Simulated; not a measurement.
`[CH3][Sb]([NH2])[SH]` + H₂ → `[CH3][SbH][SH]` + NH₃  (hydrogenolysis of the Sb–N bond)

Computed with an electronic-structure code on PBE0-D4/def2-TZVP structures; ΔE is electronic, products minus reactants. CCSD(T)/CBS adds triple-zeta CCSD(T) − MP2 to the extrapolated MP2 energy (def2 sets, frozen cores). This one scheme is used for every species. Functionals use def2-TZVPP. Elements past krypton have def2 core potentials. For Sb outer-core shells are correlated without core-valence functions, which leaves a few kJ/mol of doubt a bond. Each species was taken in one conformer, which may not be the lowest.

```tsv
level	ΔE (kJ/mol)
r2SCAN	-20.4
PBE0	-31.3
MP2/def2-TZVPP	-15.1
CCSD/CBS(def2)	-23.2
```

**Question.** What does CCSD(T)/CBS give? (Estimate.)

**Answer.** The program gave: -17.5 kJ/mol. The listed levels differ from it by -2.9, -13.8, 2.4, -5.7 kJ/mol.

Largest T1 diagnostic among the species: 0.013.

The D4 term adds +9.5 kJ/mol with B3LYP and +5.1 kJ/mol with PBE0; it sums over pairs of atoms, weighted by their polarisabilities, and B3LYP, whose exchange is more repulsive, gets the larger term. From PBE to PBE0 (25 % exact exchange), in def2-TZVPP and without D4, ΔE moves by −6.4 kJ/mol. In def2-TZVPP, CCSD(T) changes the Hartree–Fock value by +21.2 kJ/mol (the triples alone add +5.6 kJ/mol) and MP2 changes it by +30.8 kJ/mol.

B3LYP here is the variant with VWN-RPA as its local correlation; programs differ in this.

CCSD(T)/CBS has its own doubt, a few kJ/mol and more with outer-core shells, so smaller differences from it don't rank the levels.

Wall times of runs on species here (2 to 10 atoms): PBE0-D4/def2-TZVPP single point (4 runs), 0.05 to 3.5 s each on 2 to 4 threads; PBE0-D4/def2-TZVP vibrational analysis (3 runs), 0.15 s to 2.2 min each on 2 threads; PBE0-D4/def2-TZVP relaxation (4 runs), 0.15 to 28 s each on 2 to 4 threads; CCSD(T)/def2-TZVPP single point (4 runs), 0.1 s to 2.2 min each on 2 to 4 threads. They ran on various AMD EPYC and Arm Neoverse processors (where recorded). Some hosts were shared, and the program was a development build.
